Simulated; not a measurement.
Gas-phase electronic energies from the program, PBE0-D4/def2-TZVP geometries. CCSD(T)/CBS adds triple-zeta CCSD(T) − MP2 to the extrapolated MP2 energy (def2 sets, frozen cores). Functionals use def2-TZVPP. Scalar relativity is left out up to krypton. One conformer a species, not always the lowest.

Reaction (formal exchange of groups at a Zn–Si bond): `C[SiH2][Zn][F]` + `N=C1OC1N` → `N=C1O[CH]1[Zn][F]` + `C[SiH2]N`

Question: Is it downhill or uphill in electronic energy at CCSD(T)/CBS, and by how much? (Estimate.)

Answer: The calculation gave: Downhill: ΔE = -24.4 kJ/mol.

Question: What do these levels give: revPBE-D4, PBE0-D4, BHLYP-D4, PBE, BLYP, r2SCAN, r2SCAN0, CAM-B3LYP, RPA@PBE/def2-TZVPP, HF/def2-TZVPP, HF/def2-QZVPP, MP2/def2-QZVPP? (An estimate is asked.)

Answer: Computed: revPBE-D4 4.0, PBE0-D4 -4.4, BHLYP-D4 -22.1, PBE 7.4, BLYP -0.8, r2SCAN -7.5, r2SCAN0 -13.8, CAM-B3LYP -17.5, RPA@PBE/def2-TZVPP -29.0, HF/def2-TZVPP -36.9, HF/def2-QZVPP -38.5, MP2/def2-QZVPP -30.9 kJ/mol.

Largest T1 diagnostic among the species: 0.017.

At CCSD(T), def2-SVP lies +20.0 kJ/mol from the extrapolated value and def2-TZVPP −4.0 kJ/mol. From BLYP to BHLYP (50 % exact exchange), in def2-TZVPP and without D4, ΔE moves by −20.8 kJ/mol.

Wall times of runs on species here (8 to 10 atoms): revPBE-D4/def2-TZVPP single point (4 runs), 0.7 to 2.3 s each; PBE0-D4/def2-TZVP vibrational analysis (4 runs), 39 s to 2.6 min each. They ran on 2 to 4 threads of AMD EPYC 9R45 or Arm Neoverse V1 (where recorded). Some hosts were shared, so the times are rough. The program was a development build.
